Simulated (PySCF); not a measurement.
C5H10O2Si.
Geometry (GFN2-xTB, Å), atoms numbered from 1 in this order:
```
atom  x, y, z in Å
C1     3.241   -0.782    0.456
C2     1.982   -0.587    0.122
C3     1.324    0.328   -0.874
Si4   -0.284   -0.447   -0.180
O5    -1.170   -1.456   -1.097
C6    -1.512    0.558    0.845
C7    -2.651    1.109   -0.005
O8     0.910   -1.260    0.687
H9     4.026   -0.230   -0.026
H10    3.515   -1.492    1.214
H11    1.597    0.102   -1.902
H12    1.532    1.378   -0.688
H13   -0.783   -2.238   -1.488
H14   -1.927   -0.086    1.620
H15   -1.008    1.378    1.357
H16   -3.380    1.627    0.614
H17   -3.150    0.298   -0.526
H18   -2.272    1.806   -0.747
```

The calculation used TDDFT B3LYP/def2-SVPD, vertical, gas phase, core orbitals frozen in the response (PySCF).

| state | E (eV) | λ (nm) | ν̃ (cm⁻¹) | f | \|μ\| (D) | main configurations (H = HOMO, L = LUMO) |
| --- | --- | --- | --- | --- | --- | --- |
| S1 | 5.42 | 228.6 | 43750 | 0.0038 | 0.43 | H→L (98%) |
| S2 | 6.09 | 203.5 | 49140 | 0.0014 | 0.25 | H→L+2 (73%), H→L+1 (11%), H→L+3 (10%) |
| S3 | 6.33 | 196.0 | 51030 | 0.034 | 1.19 | H→L+3 (80%), H→L+1 (13%) |
| S4 | 6.55 | 189.2 | 52860 | 0.189 | 2.76 | H→L+1 (62%), H→L+4 (17%), H→L+2 (10%) |
| S5 | 6.82 | 181.9 | 54970 | 0.054 | 1.44 | H→L+4 (70%), H→L+2 (9%) |
| S6 | 6.84 | 181.3 | 55170 | 0.055 | 1.45 | H-1→L (96%) |
| S7 | 7.08 | 175.0 | 57130 | 0.0079 | 0.54 | H→L+6 (59%), H→L+5 (32%) |
| S8 | 7.29 | 170.2 | 58770 | 0.0005 | 0.14 | H-1→L+1 (55%), H→L+5 (20%), H→L+6 (10%) |

Triplets (Tamm–Dancoff): T1 4.37 eV, H→L+1 (77%), H→L+2 (14%); T2 5.37 eV, H→L (96%); T3 5.99 eV, H→L+2 (65%), H→L+3 (16%), H→L+1 (9%).

The lowest singlet comes at 229 nm (523 kJ/mol) in the ultraviolet; it is very weak; its leading configuration is HOMO→LUMO (98%). The strongest level in the table is S4 at 6.55 eV (189 nm, f = 0.189). Löwdin shares by element: HOMO carbon 64% or more, oxygen 20% or more (atoms not listed hold the other 16%); LUMO oxygen 23% or more, silicon 22%, hydrogen 14% or more, carbon 6% or more (atoms not listed hold the other 34%). Of the 8 states listed, 4 reach f = 0.01 and none stays under 0.0005. Orbital energies (eV): HOMO-3 -9.41, HOMO-2 -8.79, HOMO-1 -7.90, HOMO -6.36, LUMO -0.22, LUMO+1 0.48, LUMO+2 0.55. The listed states span 1.86 eV, and the widest gap between neighbours is 0.67 eV (S1 to S2). No computed singlet lies in the visible range (380 to 750 nm); the lowest, at 229 nm, stands 2.16 eV above its violet end (3.26 eV). Only the lowest 8 singlets were computed, as vertical energies without vibronic structure.

Time: 71 s wall; peak memory 0.97 GiB. Hardware: Arm Neoverse V2, one thread, on a shared host.

One conformer stands for the species.
